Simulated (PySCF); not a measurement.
PySCF input for Ge(H)(Me) (CH₄Ge), SMILES [CH3][GeH] (connectivity only; charge and spin as stated), neutral, multiplicity 1, HF/def2-TZVPD. Geometry: ωB97X-D3(BJ)/def2-TZVP.

```python
import numpy as np
from pyscf import gto, scf, dft, lo
from pyscf.data import radii
from pyscf.prop.polarizability import rks as pol

mol = gto.M(
    atom='''
    Ge    0.05226702   -0.44919989    0.00000000
    H    -1.53488864   -0.59138889   -0.00000000
    C    -0.00229195    1.53507467   -0.00000000
    H     0.99114027    1.98456999   -0.00000000
    H    -0.55752221    1.88538371    0.87708412
    H    -0.55752221    1.88538372   -0.87708411
    ''',
    basis='def2-TZVPD',
    charge=0,
    spin=0,
    symmetry=True,
    max_memory=1600,
    verbose=4,
)
mf = scf.RHF(mol).density_fit(auxbasis='def2-universal-jkfit')
mf.conv_tol = 1e-10
mf.max_cycle = 100
mf.kernel()
mf.analyze()

# [left out here: the lines that compute and print the populations, bond orders and multipoles]
```

Output:

```
[...]
MO #8 (A" #2), energy= -5.15521492578534 occ= 2
MO #9 (A' #7), energy= -5.14798854082801 occ= 2
MO #10 (A' #8), energy= -5.14530887771629 occ= 2
MO #11 (A' #9), energy= -1.63005396002612 occ= 2
MO #12 (A" #3), energy= -1.62670221450029 occ= 2
MO #13 (A" #4), energy= -1.62342546280166 occ= 2
MO #14 (A' #10), energy= -1.61774946701746 occ= 2
MO #15 (A' #11), energy= -1.61371061644003 occ= 2
MO #16 (A' #12), energy= -0.938134006819187 occ= 2
MO #17 (A' #13), energy= -0.638220947646793 occ= 2
MO #18 (A' #14), energy= -0.558186005358532 occ= 2
MO #19 (A" #5), energy= -0.550701154755433 occ= 2
MO #20 (A' #15), energy= -0.420147305333437 occ= 2
MO #21 (A' #16), energy= -0.317892586987519 occ= 2
MO #22 (A" #6), energy= 0.0210763096913729 occ= 0
MO #23 (A' #17), energy= 0.0734650195918516 occ= 0
MO #24 (A' #18), energy= 0.0960374941611001 occ= 0
MO #25 (A' #19), energy= 0.132074991500688 occ= 0
MO #26 (A" #7), energy= 0.145059711298341 occ= 0
MO #27 (A' #20), energy= 0.149209341583086 occ= 0
MO #28 (A' #21), energy= 0.156728097417076 occ= 0
MO #29 (A" #8), energy= 0.160327945319181 occ= 0
MO #30 (A' #22), energy= 0.178775527145785 occ= 0
MO #31 (A" #9), energy= 0.192716698494447 occ= 0
MO #32 (A' #23), energy= 0.218443702920032 occ= 0
MO #33 (A' #24), energy= 0.223937350251921 occ= 0
MO #34 (A" #10), energy= 0.242641862350718 occ= 0
MO #35 (A' #25), energy= 0.250012812852361 occ= 0
MO #36 (A' #26), energy= 0.258628199802194 occ= 0
MO #37 (A' #27), energy= 0.290540650191222 occ= 0
MO #38 (A" #11), energy= 0.293754122244207 occ= 0
MO #39 (A' #28), energy= 0.327707602059629 occ= 0
MO #40 (A" #12), energy= 0.330154654883929 occ= 0
MO #41 (A' #29), energy= 0.355963536700558 occ= 0
MO #42 (A' #30), energy= 0.370394030232657 occ= 0
MO #43 (A" #13), energy= 0.376633011409755 occ= 0
MO #44 (A' #31), energy= 0.382938686153152 occ= 0
MO #45 (A' #32), energy= 0.405002093957753 occ= 0
MO #46 (A" #14), energy= 0.413751463480983 occ= 0
MO #47 (A" #15), energy= 0.424302624442893 occ= 0
MO #48 (A' #33), energy= 0.42507438256891 occ= 0
MO #49 (A' #34), energy= 0.443862399064378 occ= 0
MO #50 (A" #16), energy= 0.451811796430681 occ= 0
MO #51 (A' #35), energy= 0.489564778639883 occ= 0
MO #52 (A" #17), energy= 0.504104304624887 occ= 0
MO #53 (A' #36), energy= 0.510418042480113 occ= 0
MO #54 (A" #18), energy= 0.54822905388721 occ= 0
MO #55 (A' #37), energy= 0.564796457612589 occ= 0
MO #56 (A' #38), energy= 0.577453245399354 occ= 0
MO #57 (A" #19), energy= 0.579042752415704 occ= 0
MO #58 (A' #39), energy= 0.621105078931692 occ= 0
MO #59 (A' #40), energy= 0.638017814011382 occ= 0
MO #60 (A' #41), energy= 0.688421093477086 occ= 0
MO #61 (A" #20), energy= 0.714404074893945 occ= 0
MO #62 (A' #42), energy= 0.717621201932317 occ= 0
MO #63 (A' #43), energy= 0.770057293688041 occ= 0
MO #64 (A' #44), energy= 0.803933777761216 occ= 0
MO #65 (A' #45), energy= 0.866715327280037 occ= 0
MO #66 (A" #21), energy= 0.877144689159978 occ= 0
MO #67 (A' #46), energy= 0.88877795694421 occ= 0
MO #68 (A' #47), energy= 0.958259950973478 occ= 0
MO #69 (A" #22), energy= 1.03368537265526 occ= 0
MO #70 (A' #48), energy= 1.05225509955145 occ= 0
MO #71 (A" #23), energy= 1.16133208934552 occ= 0
MO #72 (A' #49), energy= 1.17498018897605 occ= 0
MO #73 (A" #24), energy= 1.2319806168843 occ= 0
MO #74 (A' #50), energy= 1.24925603562003 occ= 0
MO #75 (A" #25), energy= 1.30247370817759 occ= 0
MO #76 (A" #26), energy= 1.30984758004498 occ= 0
MO #77 (A' #51), energy= 1.3343832240757 occ= 0
MO #78 (A' #52), energy= 1.34208128358632 occ= 0
MO #79 (A' #53), energy= 1.41466292263987 occ= 0
MO #80 (A' #54), energy= 1.42508587722916 occ= 0
MO #81 (A" #27), energy= 1.46476651152594 occ= 0
MO #82 (A' #55), energy= 1.47064986738427 occ= 0
MO #83 (A" #28), energy= 1.5269901758377 occ= 0
MO #84 (A' #56), energy= 1.62106836988597 occ= 0
MO #85 (A' #57), energy= 1.6482534462769 occ= 0
MO #86 (A" #29), energy= 1.88633715068224 occ= 0
MO #87 (A" #30), energy= 1.99754367350885 occ= 0
MO #88 (A' #58), energy= 2.02818485550403 occ= 0
MO #89 (A' #59), energy= 2.04141287146321 occ= 0
MO #90 (A" #31), energy= 2.13352064855709 occ= 0
MO #91 (A' #60), energy= 2.13747823084337 occ= 0
MO #92 (A' #61), energy= 2.23042873242946 occ= 0
MO #93 (A" #32), energy= 2.33396140007197 occ= 0
MO #94 (A' #62), energy= 2.39566759565085 occ= 0
MO #95 (A' #63), energy= 2.46160683853894 occ= 0
MO #96 (A' #64), energy= 2.55508737697756 occ= 0
MO #97 (A" #33), energy= 2.63636932519647 occ= 0
MO #98 (A' #65), energy= 2.68671030302176 occ= 0
MO #99 (A" #34), energy= 2.7654259037715 occ= 0
MO #100 (A' #66), energy= 2.78215625809477 occ= 0
MO #101 (A' #67), energy= 2.82047112885262 occ= 0
MO #102 (A" #35), energy= 2.96544835798964 occ= 0
MO #103 (A' #68), energy= 2.98396598793412 occ= 0
MO #104 (A' #69), energy= 3.00584615069532 occ= 0
MO #105 (A" #36), energy= 3.09733959770684 occ= 0
MO #106 (A' #70), energy= 3.10273089559614 occ= 0
MO #107 (A" #37), energy= 3.202342198962 occ= 0
MO #108 (A' #71), energy= 3.2215261305317 occ= 0
MO #109 (A' #72), energy= 3.24565976019341 occ= 0
MO #110 (A' #73), energy= 3.3180174349213 occ= 0
MO #111 (A" #38), energy= 3.52426532486215 occ= 0
MO #112 (A' #74), energy= 3.52759661723968 occ= 0
MO #113 (A" #39), energy= 3.62445559134119 occ= 0
MO #114 (A' #75), energy= 3.64978872744923 occ= 0
MO #115 (A' #76), energy= 3.68040187491896 occ= 0
MO #116 (A" #40), energy= 3.68459502037192 occ= 0
MO #117 (A" #41), energy= 3.96075537378835 occ= 0
MO #118 (A' #77), energy= 3.97293908435542 occ= 0
MO #119 (A' #78), energy= 3.98760989710778 occ= 0
MO #120 (A" #42), energy= 4.40589669001443 occ= 0
MO #121 (A' #79), energy= 4.68713112311853 occ= 0
MO #122 (A" #43), energy= 4.71557522049354 occ= 0
MO #123 (A' #80), energy= 4.7214801352606 occ= 0
MO #124 (A' #81), energy= 4.86614587754747 occ= 0
MO #125 (A' #82), energy= 5.21130646828568 occ= 0
MO #126 (A' #83), energy= 6.34151641744908 occ= 0
MO #127 (A' #84), energy= 23.4201699796044 occ= 0
 ** Mulliken pop on meta-lowdin orthogonal AOs  **
 ** Mulliken pop  **
pop of  0 Ge 1s           1.99998
pop of  0 Ge 2s           1.99980
pop of  0 Ge 3s           1.99920
pop of  0 Ge 4s           1.63669
pop of  0 Ge 5s           0.00739
pop of  0 Ge 6s           0.00093
pop of  0 Ge 7s           0.00025
pop of  0 Ge 2px          1.99997
pop of  0 Ge 2py          1.99997
pop of  0 Ge 2pz          1.99997
pop of  0 Ge 3px          1.99987
pop of  0 Ge 3py          1.99986
pop of  0 Ge 3pz          1.99975
pop of  0 Ge 4px          1.02818
pop of  0 Ge 4py          0.89217
pop of  0 Ge 4pz          0.03495
pop of  0 Ge 5px          0.00397
pop of  0 Ge 5py          0.00368
pop of  0 Ge 5pz          0.00051
pop of  0 Ge 6px          0.00028
pop of  0 Ge 6py          0.00015
pop of  0 Ge 6pz          0.00016
pop of  0 Ge 3dxy         1.99991
pop of  0 Ge 3dyz         1.99994
pop of  0 Ge 3dz^2        1.99983
pop of  0 Ge 3dxz         1.99996
pop of  0 Ge 3dx2-y2      1.99970
pop of  0 Ge 4dxy         0.00031
pop of  0 Ge 4dyz         0.00036
pop of  0 Ge 4dz^2        0.00478
pop of  0 Ge 4dxz         0.00004
pop of  0 Ge 4dx2-y2      0.00793
pop of  0 Ge 5dxy         0.00005
pop of  0 Ge 5dyz         0.00003
pop of  0 Ge 5dz^2        0.00397
pop of  0 Ge 5dxz         0.00004
pop of  0 Ge 5dx2-y2      0.00324
pop of  0 Ge 6dxy         0.00018
pop of  0 Ge 6dyz         0.00009
pop of  0 Ge 6dz^2        0.00026
pop of  0 Ge 6dxz         0.00003
pop of  0 Ge 6dx2-y2      0.00009
pop of  0 Ge 7dxy         0.00017
pop of  0 Ge 7dyz         0.00010
pop of  0 Ge 7dz^2        0.00014
pop of  0 Ge 7dxz         0.00000
pop of  0 Ge 7dx2-y2      0.00019
pop of  0 Ge 4f-3         0.00030
pop of  0 Ge 4f-2         0.00005
pop of  0 Ge 4f-1         0.00007
pop of  0 Ge 4f+0         0.00001
pop of  0 Ge 4f+1         0.00007
pop of  0 Ge 4f+2         0.00003
pop of  0 Ge 4f+3         0.00017
pop of  1 H 1s            1.14248
pop of  1 H 2s            0.00145
pop of  1 H 3s            0.00113
pop of  1 H 2px           0.00225
pop of  1 H 2py           0.00009
pop of  1 H 2pz           0.00000
pop of  1 H 3px           0.00131
pop of  1 H 3py           0.00034
pop of  1 H 3pz           0.00003
pop of  2 C 1s            1.99999
pop of  2 C 2s            1.08086
pop of  2 C 3s            0.00175
pop of  2 C 4s            0.00390
pop of  2 C 5s            0.00053
pop of  2 C 6s            0.00014
pop of  2 C 2px           1.11071
pop of  2 C 2py           1.21517
pop of  2 C 2pz           1.10899
pop of  2 C 3px           0.00080
pop of  2 C 3py           0.00134
pop of  2 C 3pz           0.00033
pop of  2 C 4px           0.00029
pop of  2 C 4py           0.00112
pop of  2 C 4pz           0.00012
pop of  2 C 3dxy          0.00058
pop of  2 C 3dyz          0.00007
pop of  2 C 3dz^2         0.00151
pop of  2 C 3dxz          0.00184
pop of  2 C 3dx2-y2       0.00186
pop of  2 C 4dxy          0.00051
pop of  2 C 4dyz          0.00049
pop of  2 C 4dz^2         0.00022
pop of  2 C 4dxz          0.00023
pop of  2 C 4dx2-y2       0.00020
pop of  2 C 5dxy          0.00022
pop of  2 C 5dyz          0.00002
pop of  2 C 5dz^2         0.00031
pop of  2 C 5dxz          0.00004
pop of  2 C 5dx2-y2       0.00014
pop of  2 C 4f-3          0.00076
pop of  2 C 4f-2          0.00000
pop of  2 C 4f-1          0.00027
pop of  2 C 4f+0          0.00000
pop of  2 C 4f+1          0.00114
pop of  2 C 4f+2          0.00000
pop of  2 C 4f+3          0.00002
pop of  3 H 1s            0.89220
pop of  3 H 2s            0.00363
pop of  3 H 3s            0.00172
pop of  3 H 2px           0.00112
pop of  3 H 2py           0.00036
pop of  3 H 2pz           0.00007
pop of  3 H 3px           0.00027
pop of  3 H 3py           0.00015
pop of  3 H 3pz           0.00026
pop of  4 H 1s            0.88469
pop of  4 H 2s            0.00367
pop of  4 H 3s            0.00171
pop of  4 H 2px           0.00045
pop of  4 H 2py           0.00047
pop of  4 H 2pz           0.00073
pop of  4 H 3px           0.00029
pop of  4 H 3py           0.00028
pop of  4 H 3pz           0.00017
pop of  5 H 1s            0.88469
pop of  5 H 2s            0.00367
pop of  5 H 3s            0.00171
pop of  5 H 2px           0.00045
pop of  5 H 2py           0.00047
pop of  5 H 2pz           0.00073
pop of  5 H 3px           0.00029
pop of  5 H 3py           0.00028
pop of  5 H 3pz           0.00017
 [note: PySCF takes these on meta-Lowdin orbitals]
 ** Mulliken atomic charges  **
charge of    0Ge =      0.37027
charge of    1H =     -0.14908
charge of    2C =     -0.53646
charge of    3H =      0.10022
charge of    4H =      0.10752
charge of    5H =      0.10752
Dipole moment(X, Y, Z, Debye): -0.08859,  0.86566,  0.00000
Mulliken charges [ 0.1035 -0.0281 -0.6657  0.2293  0.1805  0.1805] spin [0. 0. 0. 0. 0. 0.]
lowdin charges [ 0.7454 -0.2243 -0.4802 -0.0228 -0.009  -0.009 ] spin [0. 0. 0. 0. 0. 0.]
meta_lowdin charges [ 0.3703 -0.1491 -0.5365  0.1002  0.1075  0.1075] spin [0. 0. 0. 0. 0. 0.]
IAO charges [ 0.4458 -0.1768 -0.6688  0.1288  0.1355  0.1355] spin [0. 0. 0. 0. 0. 0.]
bond order Ge1-H2: Mayer 1.011, Wiberg (Lowdin) 1.123
bond order Ge1-C3: Mayer 0.736, Wiberg (Lowdin) 1.401
bond order H2-C3: Mayer -0.019, Wiberg (Lowdin) 0.244
bond order Ge1-H4: Mayer -0.031, Wiberg (Lowdin) 0.154
bond order C3-H4: Mayer 0.948, Wiberg (Lowdin) 1.015
bond order Ge1-H5: Mayer 0.036, Wiberg (Lowdin) 0.158
bond order C3-H5: Mayer 0.951, Wiberg (Lowdin) 0.991
bond order H4-H5: Mayer 0.023, Wiberg (Lowdin) 0.132
bond order Ge1-H6: Mayer 0.036, Wiberg (Lowdin) 0.158
bond order C3-H6: Mayer 0.951, Wiberg (Lowdin) 0.991
bond order H4-H6: Mayer 0.023, Wiberg (Lowdin) 0.132
bond order H5-H6: Mayer 0.052, Wiberg (Lowdin) 0.136
dipole / D [-0.0886  0.8657  0.    ] traceless quadrupole (Buckingham) / D A [[-2.8642  1.4122 -0.    ]
 [ 1.4122 -2.7097  0.    ]
 [-0.      0.      5.5739]]
ESP charges [-0.0281 -0.0684  0.176  -0.057  -0.0113 -0.0113]
Isotropic polarizability 49.4291632831
Polarizability anisotropy 12.387075803
```

The run converged.

Cost: about 3 core-seconds (a rough figure).
